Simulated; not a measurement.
Reaction (hydrogenolysis of a C–Si bond): `F[SiH2]C=S` + H₂ → `C=S` + `F[SiH3]`

Computed with an electronic-structure code on PBE0-D4/def2-TZVP structures; ΔE is electronic, products minus reactants. CCSD(T)/CBS adds triple-zeta CCSD(T) − MP2 to the extrapolated MP2 energy (def2 sets, frozen cores). This one scheme is used for every species. Functionals use def2-TZVPP. One conformer a species, not always the lowest.

`F[SiH2]C=S`:

Z-matrix (Å, degrees):
```
Si
C 1 1.872
F 1 1.601 2 110.5
H 1 1.479 2 108.9 3 118.9
H 1 1.479 2 108.9 3 -118.9
S 2 1.611 1 115.8 3 -179.8
H 2 1.093 1 123.7 3 0.2
```

H₂:

Z-matrix (Å, degrees):
```
H
H 1 0.746
```

`C=S`:

```xyz
4

C     0.003    0.008    0.109
S    -0.038   -0.110   -1.485
H     0.126   -0.863    0.753
H    -0.091    0.965    0.623
```

`F[SiH3]`:

Cartesian coordinates in Å:
```
F 0.905 -1.222 -0.345
Si -0.023 0.032 0.009
H -1.395 -0.463 0.272
H -0.016 0.958 -1.147
H 0.530 0.696 1.212
```

| level | ΔE (kJ/mol) |
| --- | --- |
| r2SCANh | -13.9 |
| CCSD/def2-TZVPP | -24.1 |

Problem. What does CCSD(T)/CBS give? (Estimate.)

Solution. The program gave: -14.9 kJ/mol. The listed levels differ from it by 1.0, -9.2 kJ/mol.

Problem. What do rigid-rotor, harmonic-oscillator terms from PBE0-D4/def2-TZVP frequencies (298.15 K, 1 bar) make of the CCSD(T)/CBS value? (An estimate is asked.)

Solution. The program gave: ΔZPE = +15.4 kJ/mol, ΔH = -3.9 kJ/mol, ΔS = 20 J/(mol·K), ΔG = -9.8 kJ/mol.

Largest T1 diagnostic among the species: 0.016.

From PBE to PBE0 (25 % exact exchange), in def2-TZVPP and without D4, ΔE moves by −5.3 kJ/mol. Leaving LDA and LC-ωPBE aside and taking each functional with its dispersion term where it has one, the values, not all of them listed here, spread over 16.6 kJ/mol, from BHLYP-D4 to revPBE-D4. LDA lies +7.3 kJ/mol from PBE without D4. The D4 term adds +9.7 kJ/mol with B3LYP and +5.2 kJ/mol with PBE0; it sums over pairs of atoms, weighted by their polarisabilities, and B3LYP, whose exchange is more repulsive, gets the larger term.

B3LYP here is the variant with VWN-RPA as its local correlation; programs differ in this.

CCSD(T)/CBS has its own doubt, a few kJ/mol and more with outer-core shells, so smaller differences from it don't rank the levels.

Wall-clock times of runs on species here (2 to 7 atoms): revPBE-D4/def2-TZVPP single point (4 runs), 0.1 to 1.9 s each; PBE0-D4/def2-TZVPP single point (4 runs), 0.05 to 2.7 s each; PBE-D4/def2-TZVPP single point (4 runs), 0.1 to 2.4 s each; CCSD(T)/def2-TZVPP single point (4 runs), 0.1 to 47 s each; PBE0-D4/def2-TZVP relaxation (4 runs), 0.15 to 24 s each; PBE0-D4/def2-TZVP vibrational analysis (4 runs), 0.15 to 83 s each. They ran on 2 threads of Arm Neoverse V1 (where recorded). Some hosts were shared, and the program was a development build.
